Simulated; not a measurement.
All-electron atom: Zn3+ in [Ar] 3d8 4p1 (not the ground configuration).

All-electron calculation, non-relativistic Kohn-Sham, BLYP, spin-polarised, spherical densities, point nucleus; open shells are filled with parallel spins first. Program: a radial shooting solver on a logarithmic mesh with Libxc functionals.

Energy parts (eV):
total: -48329.300
kinetic: 48300.013
electron-nucleus: -114331.225
Hartree: 19594.726
exchange-correlation: -1892.814

Orbitals (lengths in bohr, moments of r in powers of bohr; r(90%) holds 90 % of the orbital's charge):
1s up: occ. 1; eigenvalue (eV) -9461.717; r(90%) 0.0910; <r> 0.05111; <r^2> 0.003500; <r^4> 0.00003118
1s down: occ. 1; eigenvalue (eV) -9461.651; r(90%) 0.0910; <r> 0.05111; <r^2> 0.003500; <r^4> 0.00003118
2s up: occ. 1; eigenvalue (eV) -1188.134; r(90%) 0.355; <r> 0.2299; <r^2> 0.06228; <r^4> 0.006708
2s down: occ. 1; eigenvalue (eV) -1186.608; r(90%) 0.355; <r> 0.2297; <r^2> 0.06218; <r^4> 0.006686
2p up: occ. 3; eigenvalue (eV) -1053.751; r(90%) 0.326; <r> 0.1998; <r^2> 0.04888; <r^4> 0.004805
2p down: occ. 3; eigenvalue (eV) -1052.587; r(90%) 0.326; <r> 0.1996; <r^2> 0.04879; <r^4> 0.004784
3s up: occ. 1; eigenvalue (eV) -178.3498; r(90%) 1.02; <r> 0.6817; <r^2> 0.5355; <r^4> 0.4601
3s down: occ. 1; eigenvalue (eV) -175.6120; r(90%) 1.02; <r> 0.6832; <r^2> 0.5379; <r^4> 0.4649
3p up: occ. 3; eigenvalue (eV) -135.4214; r(90%) 1.08; <r> 0.7010; <r^2> 0.5773; <r^4> 0.5732
3p down: occ. 3; eigenvalue (eV) -132.7096; r(90%) 1.08; <r> 0.7032; <r^2> 0.5811; <r^4> 0.5819
3d up: occ. 5; eigenvalue (eV) -62.0588; r(90%) 1.30; <r> 0.7751; <r^2> 0.7557; <r^4> 1.293
3d down: occ. 3; eigenvalue (eV) -59.3821; r(90%) 1.31; <r> 0.7829; <r^2> 0.7727; <r^4> 1.360
4s up: occ. 0; eigenvalue (eV) -39.5140; r(90%) 2.84; <r> 1.949; <r^2> 4.286; <r^4> 27.49
4s down: occ. 0; eigenvalue (eV) -38.0162; r(90%) 2.86; <r> 1.962; <r^2> 4.345; <r^4> 28.40
4p up: occ. 1; eigenvalue (eV) -30.3559; r(90%) 3.25; <r> 2.216; <r^2> 5.561; <r^4> 47.00
4p down: occ. 0; eigenvalue (eV) -28.9504; r(90%) 3.30; <r> 2.241; <r^2> 5.698; <r^4> 49.73
4d up: occ. 0; eigenvalue (eV) -17.6910; r(90%) 4.50; <r> 3.032; <r^2> 10.50; <r^4> 171.0

The highest occupied level is 4p up at -30.356 eV. The configuration is held as typed, so some empty levels lie below it. The electron density at the nucleus is 1.846e+04 e/bohr^3. Summed over all electrons, <r^2> = 16.63 bohr^2, which gives a Langevin (diamagnetic) susceptibility term of -13.2 x 10^-6 cm^3/mol. The density falls to 0.001 e/bohr^3 at r = 3.38 bohr. The spin density at the nucleus is -0.510 e/bohr^3 (1s -0.096, 2s -1.258, 3s 0.844), a Fermi contact field of -26.7 T. Virial ratio -V/T = 2.00061. Spin moment in Bohr magnetons: 3.

The calculation behind this took 0.2 s of wall time on one thread (processor not recorded).
